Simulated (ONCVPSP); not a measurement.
## Scattering properties, ONCV potential for Th (Z = 90)

* Element: Th (Z = 90)
* Generator: ONCVPSP 4.0.1
* Type: optimised norm-conserving Vanderbilt (ONCV)
* Functional: PBE
* Relativity: scalar-relativistic
* Frozen core: [Xe] 4f14 5d10
* Valence charge: 12
* Reference configuration: 6s2 6p6 6d3 7s1
* Partial waves: 6s+7s: rc 2.80 bohr, ncon 4, nbas 7, qcut 4.5 1/bohr, 2 projectors; 6p: rc 2.40 bohr, ncon 4, nbas 7, qcut 5 1/bohr, 2 projectors, debl 0.9 Ha; 6d: rc 4.00 bohr, ncon 3, nbas 7, qcut 3.5 1/bohr, 2 projectors, debl 2.3 Ha; f scattering state at 0.25 Ha: rc 4.10 bohr, ncon 4, nbas 7, qcut 3 1/bohr, 2 projectors, debl 0.4 Ha
* Local potential: polynomial inside 2.30 bohr (lpopt 2, dvloc0 0 Ha)
* Core correction: none

In the f channel the program set the typed energies aside and used -0.104, 0.296 Ha.

The phase is arctan(r·R′/R) of the radial function R(r), unwrapped; energies in Ha, scanned from -3 to 5 Ha. A pole is an energy at which the radial function vanishes at the test radius. The pseudo phase is shifted by a multiple of π to meet the all-electron one at the reference energy, and phase errors are pseudo minus all-electron; the curves can meet again beyond the range given. Levels narrower than the energy grid can be missing from the lists of poles.

```csv
channel,radius (bohr),reference energy (Ha),"poles, all-electron","poles, pseudo",unbroken range about the reference energy with phases within 0.05 rad,phase error 1 Ha above the reference energy (rad)
s,2.83,-0.15,"-1.58, 1.79","-1.58, 1.70, 4.18",below 2.4,-0.004
p,2.44,-0.82,"-0.28, 4.68","-0.28, 4.38",the whole range,-0.000
d,4.06,-0.09,"0.06, 1.52, 3.84","0.06, 1.53, 4.36",below 0.4,+0.020
f,4.16,-0.10,"-0.09, 0.95, 2.58, 4.91","-0.09, 0.96, 3.75",below 1.3,+0.004
```

Phases in the p channel:

```
E (Ha)  all-electron  pseudo
 -2.98         1.316   1.316
 -2.54         1.268   1.268
 -2.10         1.181   1.181
 -1.66         0.959   0.958
 -1.22        -0.133  -0.133
 -0.78        -1.299  -1.299
 -0.34        -1.550  -1.550
  0.10        -1.672  -1.672
  0.54        -1.784  -1.784
  0.98        -1.956  -1.957
  1.42        -2.430  -2.438
  1.86        -3.728  -3.753
  2.30        -4.311  -4.324
  2.74        -4.492  -4.502
  3.18        -4.579  -4.589
  3.62        -4.632  -4.643
  4.06        -4.670  -4.685
  4.50        -4.701  -4.722
  4.94        -4.729  -4.763
```

Timing: the ONCVPSP run behind this took 5.9 s of wall time on one thread (processor not recorded).
